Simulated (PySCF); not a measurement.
Removal energies of Sg⁹⁶⁺ from EOM-IP-GCCSD

Reference: closed-shell Sg⁹⁶⁺, [Ne]; one electron is removed. Calculated with PySCF 2.14, two-component X2C-1e with screened spin-orbit coupling, an uncontracted even-tempered set (16 s from 26 bohr⁻², ratio 2.6; 14 p from 34 bohr⁻², ratio 2.6; 6 d from 35 bohr⁻², ratio 2.8; 3 f from 700 bohr⁻², ratio 2.8); frozen 1s2; the 44 highest virtual spinors dropped; of the others 52 kept and the rest restored at second order. No Breit or QED terms. Binding energies in eV.

| level | Koopmans | second order | EOM-CCSD |
| --- | --- | --- | --- |
| 2s1/2 | 43577.9 | 43573.0 | 43573.1 |
| 2p1/2 | 42713.6 | 42708.7 | 42708.8 |
| 2p3/2 | 34540.0 | 34538.3 | 34538.3 |

For comparison, the ionisation energy of Sg⁹⁶⁺ is 34500 ± 400 eV (theoretical estimate listed by NIST; NIST Atomic Spectra Database, ionization energies).
